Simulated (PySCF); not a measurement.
This doublet is an excited state, 2.52 eV above the relaxed sextet at the level B3LYP-D3(BJ)/def2-TZVP // PBE-D3(BJ)/def2-SVP (PySCF).

Cartesian coordinates (Å):
```xyz
13

Mn     0.1632    -0.5077     0.0966
C      1.2768     0.2453    -1.5536
N      1.7845    -0.8217    -0.8887
N     -0.0635     0.1156    -1.7173
H      1.8572     1.1628    -1.8058
H      2.7643    -0.7290    -0.5902
H     -0.5370     0.9679    -2.0462
C     -1.3494    -0.0198     1.5107
N     -1.0916    -1.3337     1.2963
N     -0.1964     0.6929     1.5657
H     -2.3692     0.4299     1.5030
H     -1.9138    -1.9156     1.0894
H     -0.3251     1.7136     1.5402
```
Charge 0, spin multiplicity 2.

**Question.** Give the total energy, charge on the central atom (meta-Löwdin), highest occupied spin orbital, spin population on the central atom (Mulliken) and dipole moment at the level PBE-D3(BJ)/def2-TZVP // PBE-D3(BJ)/def2-SVP in PySCF.

**Answer.** 
total energy: -1449.4041 Ha
charge on the central atom (meta-Löwdin): 0.74 e
highest occupied spin orbital: -3.61 eV
spin population on the central atom (Mulliken): 1.11
dipole moment: 3.12 D
